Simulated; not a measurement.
The numbers below are computed, except where a source is named.
Fm XVII, configuration [Hg] 5f4 (the NIST ground configuration). Level of theory: non-relativistic Kohn-Sham, LB94 model potential, spin-polarised, spherical densities, point nucleus; open shells are filled with parallel spins first (spin-orbit coupling, left out, can overturn this in heavy ions); relativity is left out, which matters for an element this heavy (a radial shooting solver on a logarithmic mesh with Libxc functionals).

Unscreened Slater integrals over Kohn-Sham orbitals (eV). They are taken over the spin-up orbitals. Empty in this configuration: 6p.

F0(6s,6s): 20.308
F0(6s,5f): 23.216
G3(6s,5f): 4.0360
F0(6s,5d): 23.929
G2(6s,5d): 2.7811
F0(6s,5p): 24.230
G1(6s,5p): 2.1933
F0(6s,6p): 19.852
G1(6s,6p): 13.827
F0(5f,5f): 30.039
F2(5f,5f): 15.669
F4(5f,5f): 10.578
F6(5f,5f): 7.9120
F0(5f,5d): 31.906
F2(5f,5d): 16.556
F4(5f,5d): 11.185
G1(5f,5d): 20.578
G3(5f,5d): 13.068
G5(5f,5d): 9.4671
F0(5f,5p): 32.737
F2(5f,5p): 16.803
G2(5f,5p): 15.682
G4(5f,5p): 10.869
F0(5f,6p): 22.473
F2(5f,6p): 9.3808
G2(5f,6p): 3.7233
G4(5f,6p): 3.2404
F0(5d,5d): 34.255
F2(5d,5d): 18.244
F4(5d,5d): 12.545
F0(5d,5p): 35.311
F2(5d,5p): 18.860
G1(5d,5p): 23.977
G3(5d,5p): 15.272
F0(5d,6p): 23.126
F2(5d,6p): 8.6240
G1(5d,6p): 2.2931
G3(5d,6p): 2.3888
F0(5p,5p): 36.502
F2(5p,5p): 19.733
F0(5p,6p): 23.406
F2(5p,6p): 8.2348
G0(5p,6p): 1.5341
G2(5p,6p): 2.1531
F0(6p,6p): 19.439
F2(6p,6p): 10.675

Derived for the open shells (J is the average intra-shell exchange parameter used in DFT+U). 5f: F4/F2 = 0.675, F6/F2 = 0.505, J = (286 F2 + 195 F4 + 250 F6)/6435 = 1.324 eV.

Run time: the calculation behind this took 0.34 s (wall time) on one thread (processor not recorded).
